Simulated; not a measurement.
Reaction (redistribution): `CBB(N)Br` + `FCCO[SiH3]` → `CBCCF` + `NB(Br)O[SiH3]`

Isolated molecules relaxed with PBE0-D4/def2-TZVP; ΔE leaves out vibrations. CCSD(T)/CBS adds triple-zeta CCSD(T) − MP2 to the extrapolated MP2 energy (def2 sets, frozen cores). Functionals use def2-TZVPP. For Br outer-core shells are correlated without core-valence functions, which leaves a few kJ/mol of doubt a bond. Scalar relativity is left out up to krypton. One conformer a species, not always the lowest.

```tsv
level	ΔE (kJ/mol)	difference from CCSD(T)/CBS
PBE-D4	-213.7	14.2
PBE0-D4	-221.4	6.5
ωB97M-V	-230.8	-2.9
PBE	-212.1	15.8
MP2/def2-TZVPP	-235.3	-7.4
SCS-MP2/def2-TZVPP	-229.4	-1.5
CCSD(T)/def2-TZVPP	-225.7	2.2
MP2/def2-QZVPP	-236.7	-8.8
SCS-MP2/def2-QZVPP	-230.9	-3.0
HF/CBS(def2)	-229.9	-2.0
CCSD(T)/CBS	-227.9	0
```

Largest T1 diagnostic among the species: 0.011.

From PBE to PBE0 (25 % exact exchange), in def2-TZVPP and without D4, ΔE moves by −8.0 kJ/mol.

CCSD(T)/CBS has its own doubt, a few kJ/mol and more with outer-core shells, so smaller differences from it don't rank the levels.

Wall times of runs on species here (10 to 13 atoms): PBE-D4/def2-TZVPP single point (4 runs), 2.1 to 3.1 s each; CCSD(T)/def2-TZVPP single point (4 runs), 99 s to 4.8 min each. They ran on 4 threads of Arm Neoverse V1 or Intel Xeon at 2.8 GHz. The hosts were shared with other jobs. The program was a development build.
